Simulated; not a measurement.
Isolated molecules relaxed with PBE0-D4/def2-TZVP; ΔE leaves out vibrations. CBS: MP2 limit from def2 TZ/QZ plus the TZ coupled-cluster correction, frozen cores. Functionals use def2-TZVPP. B3LYP here is the variant with VWN-RPA as its local correlation; programs differ in this. One conformer a species, not always the lowest.

Reaction (cleavage of the Si–Si bond): `C=N[SiH]([SiH3])Cl` + `C[SiH2]N` → `C[SiH2]N[SiH3]` + `C=N[SiH2]Cl`

`C=N[SiH]([SiH3])Cl`:

Cartesian coordinates in Å:
```
C -0.215 0.894 2.147
N 0.532 0.658 1.163
Si 0.507 -0.705 0.107
Si -0.073 0.035 -2.033
Cl -0.877 -2.141 0.687
H -0.097 1.822 2.716
H -1.005 0.211 2.491
H 1.843 -1.342 0.182
H -0.117 -1.125 -2.961
H -1.417 0.669 -1.971
H 0.920 1.024 -2.528
```

`C[SiH2]N`:

Cartesian coordinates in Å:
```
C -0.531 -0.146 1.286
Si -0.379 -0.053 -0.577
N 1.191 0.271 -1.200
H -1.564 -0.355 1.577
H -0.234 0.796 1.754
H 0.101 -0.939 1.695
H -1.273 1.032 -1.067
H -0.810 -1.359 -1.148
H 1.593 1.191 -1.131
H 1.906 -0.438 -1.189
```

`C[SiH2]N[SiH3]`:

Z-matrix (Å, degrees):
```
C
Si 1 1.865
H 1 1.094 2 110.6
H 1 1.093 2 110.9 3 120.2
H 1 1.093 2 111.0 3 -119.6
N 2 1.730 1 112.8 3 179.6
H 2 1.491 1 108.4 3 57.3
H 2 1.487 1 110.4 3 -61.8
Si 6 1.724 2 128.4 1 114.8
H 6 1.011 2 115.9 1 -70.0
H 9 1.489 6 109.9 2 -142.1
H 9 1.491 6 113.5 2 97.9
H 9 1.485 6 108.1 2 -22.2
```

`C=N[SiH2]Cl`:

Z-matrix (Å, degrees):
```
Si
N 1 1.722
Cl 1 2.066 2 113.1
H 1 1.478 2 108.1 3 119.3
H 1 1.478 2 108.1 3 -119.3
C 2 1.257 1 127.9 3 -0.0
H 6 1.099 2 123.8 1 -0.0
H 6 1.096 2 120.1 1 180.0
```

```json
{"level": "PBE-D4", "ΔE (kJ/mol)": "-35.2"}
{"level": "B3LYP", "ΔE (kJ/mol)": "-53.9"}
{"level": "SCS-MP2/def2-TZVPP", "ΔE (kJ/mol)": "-67.6"}
{"level": "CCSD/CBS(def2)", "ΔE (kJ/mol)": "-59.6"}
```

Q: What does CCSD(T)/CBS give? (An estimate is asked.)

A: the program gave: -57.2 kJ/mol. The listed levels differ from it by 22.0, 3.3, -10.4, -2.4 kJ/mol.

Largest T1 diagnostic among the species: 0.013.

From PBE to PBE0 (25 % exact exchange), in def2-TZVPP and without D4, ΔE moves by −7.6 kJ/mol. In def2-TZVPP, CCSD(T) changes the Hartree–Fock value by +16.0 kJ/mol (the triples alone add +2.4 kJ/mol) and MP2 changes it by +9.8 kJ/mol.

CCSD(T)/CBS has its own doubt, a few kJ/mol and more with outer-core shells, so smaller differences from it don't rank the levels.

Wall-clock times of runs on species here (8 to 13 atoms): PBE-D4/def2-TZVPP single point (4 runs), 1.8 to 3 s each; PBE0-D4/def2-TZVPP single point (4 runs), 2 to 3.9 s each; PBE0-D4/def2-TZVP relaxation (4 runs), 20 to 38 s each; CCSD(T)/def2-TZVPP single point (4 runs), 50 s to 2.7 min each; PBE0-D4/def2-TZVP vibrational analysis (3 runs), 96 s to 2 min each. They ran on 2 to 4 threads of Arm Neoverse V1 or Intel Xeon Platinum 8488C (where recorded). Some hosts were shared with other jobs. The program was a development build.
